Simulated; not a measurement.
A geometry optimisation was started from the structure below. C2H9FSi2 (intended: SMILES C[C@@H]([SiH3])[SiH2]F), positions of C2 and F5 exchanged.

```xyz
14

C      0.2452     1.5196    -0.3240
C     -1.7727    -0.1801     1.7437
Si     1.3820    -0.9469     0.3770
Si    -1.6321    -0.5233     0.0982
F      0.0517     0.0185    -0.5241
H      0.1866     1.7868     0.7534
H      1.2358     1.8320    -0.7181
H     -0.5374     2.0819    -0.8769
H      0.1187    -0.2181    -1.6067
H      1.1827    -2.3862     0.1513
H      1.3087    -0.6605     1.8176
H      2.7029    -0.5515    -0.1334
H     -2.6791     0.1969    -0.6414
H     -1.7929    -1.9691    -0.1168
```
Charge 0, spin multiplicity 1.

Task: Does this structure survive relaxation with B3LYP (VWN5)/def2-TZVP, restricted as run, and what comes out?

Result: After 113 energy evaluations the energy has fallen by 226.3 kcal/mol and it ends as a complex of CH3F + H4Si + CH2Si (closest contact Si4···F5 3.0 Å). Against the start: No longer counted as bonds: Si3–F5 (1.87 → 3.49 Å), Si4–F5 (1.88 → 3.00 Å). Newly counted as bonds: Si3–H9 (2.46 → 1.48 Å). The end point (C1): very flat minimum (lowest mode 9 cm⁻¹; its symmetry is not resolved).

Final geometry:
```xyz
14

C      0.1853     1.8853     0.2774
C     -3.9428     1.4851     0.5734
Si     2.3346    -1.8014    -0.5826
Si    -3.0806    -0.0537     0.3817
F     -0.1451     0.5245     0.1925
H     -0.7382     2.4534     0.3868
H      0.8303     2.0248     1.1445
H      0.7065     2.1658    -0.6375
H      1.0146    -2.3979    -0.8868
H      3.4009    -2.7663    -0.9411
H      2.4255    -1.4906     0.8619
H      2.5187    -0.5622    -1.3722
H     -2.8567    -0.6324    -0.9585
H     -2.6529    -0.8343     1.5602
```

Another start of this set ends 201.1 kcal/mol lower at this level (the intended structure, SMILES C[C@@H]([SiH3])[SiH2]F; C1). Distances between the pieces and their soft modes are only loosely converged. Bonds are judged by distance (1.2 times the sum of covalent radii, 1.32 for bridging hydrogen, 1.5 where pieces are held stiffly; atoms across a flat four-ring of two O, N, S or halogen bridges, and doubly bridged s-block atoms, are not joined).
